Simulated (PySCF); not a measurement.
Computed IR spectrum (relative IR intensity) of a molecule C₆H₆O. The structure is a stationary point at r2SCAN-D4/def2-SVP. One conformer was computed; it need not be the lowest. Level of theory: r2SCAN-D4/def2-SVP (PySCF). Frequencies are harmonic and unscaled.

ν (cm⁻¹): 173 (w), 299 (w), 386 (vw), 602 (m), 642 (vw), 655 (m), 701 (m), 924 (w), 936 (vw), 949 (m), 1086 (vs), 1193 (m), 1264 (m), 1331 (m), 1392 (vw), 1441 (w), 1446 (w), 1454 (w), 2196 (w), 3010 (m), 3048 (m), 3079 (w), 3119 (w), 3138 (w), 3476 (vs) (against the strongest line: vs over 80 %, s over 45 %, m over 15 %, w over 4 %, vw less)

Task: Identify the compound among the candidates.
A) C=C=C[C@@H]1C=CO1
B) C#CC(=C)OC=C
C) C#CC1=C(C)CO1
D) C#CC1=C(C)OC1

Result: C, C#CC1=C(C)CO1
